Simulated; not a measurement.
All-electron atom: C4+ in [He] (the NIST ground configuration). Method: Dirac Kohn-Sham, PBE, spin-unpolarised, spherical densities, finite nucleus; Fermi nuclear charge, rms radius 2.4702 fm; computed with a radial shooting solver on a logarithmic mesh with Libxc functionals.

Radial electron density D(r) = 4 pi r^2 rho(r):

r (bohr),D(r) (e/bohr)
0.009744,0.1320
0.01056,0.1534
0.01134,0.1754
0.01229,0.2035
0.01331,0.2358
0.01431,0.2691
0.0155,0.3112
0.01665,0.3544
0.01804,0.4090
0.01954,0.4713
0.021,0.5347
0.02275,0.6144
0.02445,0.6951
0.02649,0.7959
0.02869,0.9094
0.03083,1.024
0.0334,1.165
0.0359,1.305
0.03889,1.478
0.04212,1.668
0.04527,1.855
0.04904,2.080
0.0527,2.300
0.05709,2.561
0.06185,2.839
0.06646,3.104
0.072,3.410
0.07737,3.695
0.08382,4.017
0.0908,4.340
0.09758,4.627
0.1057,4.934
0.1145,5.221
0.1231,5.455
0.1333,5.679
0.1433,5.841
0.1552,5.967
0.1681,6.029
0.1807,6.024
0.1957,5.946
0.2103,5.809
0.2278,5.581
0.2468,5.278
0.2652,4.948
0.2873,4.525
0.3088,4.107
0.3345,3.614
0.3624,3.109
0.3894,2.660
0.4218,2.181
0.4533,1.781
0.4911,1.382
0.532,1.038
0.5717,0.7787
0.6193,0.5457
0.6656,0.3826
0.721,0.2472
0.781,0.1523
0.8394,0.09416
0.9093,0.05233
0.9771,0.02929
1.059,0.01444

D(r) has 1 maximum, at r = 0.174 bohr.

Run time: the calculation behind this needed 0.02 s on one thread (processor not recorded).
